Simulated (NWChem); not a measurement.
System: BH₃SF₂; SMILES of its parts FBF.S

Here is an NWChem input.

```
start job
memory heap 200 mb stack 900 mb global 1100 mb
geometry units angstroms noautoz
  B     -0.001749    -1.108133     0.547868
  H      0.031487    -0.924233     1.734315
  F      1.107556    -1.317742    -0.140256
  F     -1.148080    -1.314521    -0.077719
  S     -0.017706     1.732146    -0.040793
  H      0.930150     1.510428    -0.975893
  H     -1.018821     1.509329    -0.918355
end
basis spherical
  * library 6-311g**
end
dft
  xc xtpss03 ctpss03
  iterations 150
  mulliken
end
task dft energy
```

Geometry: optimised at PBE0/def2-SVP.

Q: Predict the main results of this run. (TPSS/6-311G** (spherical d).) Quantities: basis functions; energy (Ha); highest occupied level (eV); orbital gap (eV); dipole (D).

A: 
```
Property                      Result
---------------------------  -------
number of basis functions         98
energy (Ha)                  -624.76
highest occupied level (eV)    -6.87
orbital gap (eV)                6.24
dipole (D)                      1.09
```
